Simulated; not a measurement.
Values are calculated unless marked as measured or tabulated.
Ionisation of Ac, [Rn] 6d1 7s2, to Ac+, [Rn] 7s2, under several functionals. Scalar-relativistic Kohn-Sham, spin-polarised, spherical densities, point nucleus; open shells are filled with parallel spins first (spin-orbit coupling, left out, can overturn this in heavy ions); a radial shooting solver on a logarithmic mesh with Libxc functionals.

\begin{tabular}{lrrrrrr}
functional & E(Ac) (hartree) & Exc (hartree) & IE (eV) & -e(HOMO) (eV) & <r> HOMO (bohr) & IE error (eV) \\ \hline
PBE & -25703.8815 & -444.7957 & 5.233 & 2.441 & 3.524 & -0.148 \\
revPBE & -25704.3679 & -445.2855 & 5.197 & 2.418 & 3.523 & -0.183 \\
exchange-only LDA & -25681.4377 & -422.3695 & 4.413 & 1.732 & 3.643 & -0.968 \\
RPBE & -25704.5574 & -445.4754 & 5.193 & 2.422 & 3.527 & -0.187 \\
LDA (Slater exchange, Perdew-Zunger correlation) & -25690.8280 & -431.8458 & 5.362 & 2.523 & 3.510 & -0.018 \\
XLYP & -25706.3496 & -447.2253 & 5.043 & 2.225 & 3.550 & -0.338 \\
B86b exchange with PBE correlation & -25705.5290 & -446.4343 & 5.248 & 2.451 & 3.522 & -0.132 \\
\end{tabular}

NIST Atomic Spectra Database: 5.380 eV (measured). Closest: LDA (Slater exchange, Perdew-Zunger correlation). The Delta-SCF values span 0.95 eV, the total energies 24.91 hartree. The highest occupied level is 6d. Open shells are spherical and high-spin; term and fine-structure splittings are not resolved. Spin-orbit splitting is averaged out at the scalar-relativistic level.

Timing: 14 timed runs behind this took 0.31 to 0.35 s of wall time each (median 0.33 s), on one thread (processor not recorded).
